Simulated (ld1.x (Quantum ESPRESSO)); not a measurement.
## Building the RRKJ potential for Re (PBE, fully relativistic).

```
Element                 : rhenium
Generator               : ld1.x (Quantum ESPRESSO) 7.5
Type                    : norm-conserving RRKJ (Kleinman–Bylander form)
Functional              : PBE
Relativity              : fully relativistic
Frozen core             : [Kr] 4d10 4f14
Valence charge          : 15
Reference configuration : 5s2 5p6 5d5 6s1.75 6p0.25
Partial waves           : 5s (bound): rc 1.45 bohr; 5p (bound): rc 1.45 bohr; 5d (bound): rc 2.40 bohr
Local potential         : the d channel
Core correction         : none
rho0                    : 0.005
```

Open shells are filled in proportion to 2j + 1 (rel_dist='average').

Occupied shells without a wave of their own: 6p, 6s. They enter only through the test configuration that unscreens the potential.

(1) Does the generator finish with these settings?

Answers

(1) No. ld1.x (Quantum ESPRESSO) 7.5 stopped with "run_pseudo: Errors in PS-KS equation": the pseudo-atom solver did not find the valence states with the expected number of nodes, which is the usual sign of a ghost state. Before that it printed "Warning: n=2, l=0 expected 1 nodes, found 2".

Time and hardware: the calculation behind this lasted 1.4 s of wall time on one thread (processor not recorded).
